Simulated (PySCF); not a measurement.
Molecule: SMILES CO[CH2][GaH3-], [C2H8GaO]-.

Bonds (- single, = double, # triple, : aromatic): C1-O2 1.375 Å, O2-C3 1.423 Å, C3-Ga4 2.045 Å. C1 carries H5, H6, H7; C3 carries H8, H9; Ga4 carries H10, H11, H12. Formal charges: Ga4 -1.

Total charge -1.

Geometry PBE0-D3(BJ)/def2-SVP throughout; GIAO in PySCF 2.14.0 with density-fitted response routines, gas phase, one conformer, non-relativistic; equivalent atoms averaged; functional PBE0.

**Question.** How do the shifts δ (against TMS, H2O, GaH4- at the same level) depend on the basis set? (ppm; last column core-seconds on shared hosts with different chips, so compare them loosely)

**Answer.** 
| basis set | functions | C3 | C1 | O2 | Ga4 | H8/H9 | H5/H6/H7 | H10/H11/H12 | core-s |
| --- | --- | --- | --- | --- | --- | --- | --- | --- | --- |
| STO-3G | 41 | 62.0 | 49.6 | -35.2 | 252.0 | 1.30 | 1.17 | 0.86 | 3.9 |
| pcSseg-0 | 68 | 76.1 | 69.5 | 5.5 | 61.4 | 2.48 | 3.09 | 4.04 | 4.3 |
| 6-31G | 70 | 72.5 | 62.2 | 7.0 | 82.1 | 2.37 | 2.91 | 3.72 | 7.1 |
| 6-31G* | 90 | 70.0 | 62.0 | 6.1 | 93.6 | 2.27 | 2.79 | 3.37 | 9 |
| cc-pVDZ | 109 | 71.6 | 62.7 | 22.7 | 75.4 | 2.59 | 2.75 | 3.19 | 12 |
| def2-SVP | 114 | 70.2 | 62.5 | 17.4 | 60.9 | 2.46 | 2.71 | 3.24 | 11 |
| pcSseg-1 | 132 | 74.0 | 65.4 | 17.1 | 86.2 | 2.68 | 2.90 | 3.15 | 14 |
| aug-cc-pVDZ | 177 | 73.2 | 62.1 | 14.3 | 95.5 | 2.94 | 3.22 | 3.49 | 14 |
| def2-TZVP | 189 | 74.7 | 65.2 | 15.1 | 85.0 | 2.81 | 3.08 | 3.37 | 24 |
| cc-pVTZ | 245 | 74.2 | 65.0 | 19.6 | 89.0 | 2.79 | 3.02 | 3.18 | 24 |
| pcSseg-2 | 283 | 77.9 | 67.4 | 14.2 | 96.7 | 2.89 | 3.10 | 3.24 | 48 |

**Question.** Which nucleus moves most, in ppm?

**Answer.** Ga4 (Ga bonded to C, 3 H): from 60.9 ppm with def2-SVP to 252.0 ppm with STO-3G. The smallest spread is 1.65 ppm, at H8/H9. Proton shifts span only some 12 ppm, so a few tenths of a ppm matter as much there as several ppm in carbon.

**Question.** Taking the largest basis, pcSseg-2 (283 functions), as the yardstick, rank the others by their worst heavy-atom deviation.

**Answer.** aug-cc-pVDZ 5.3 ppm (177 functions), cc-pVTZ 7.7 ppm (245 functions), 6-31G* 8.2 ppm (90 functions), pcSseg-1 10.6 ppm (132 functions), def2-TZVP 11.7 ppm (189 functions), 6-31G 14.7 ppm (70 functions), cc-pVDZ 21.4 ppm (109 functions), pcSseg-0 35.3 ppm (68 functions), def2-SVP 35.8 ppm (114 functions), STO-3G 155.3 ppm (41 functions).

Relativistic effects, spin–orbit coupling among them, are left out; they matter for Ga and for the light atoms bonded to it.

A small basis that lands close on one nucleus may do so by chance; judge by the trend and by all nuclei.
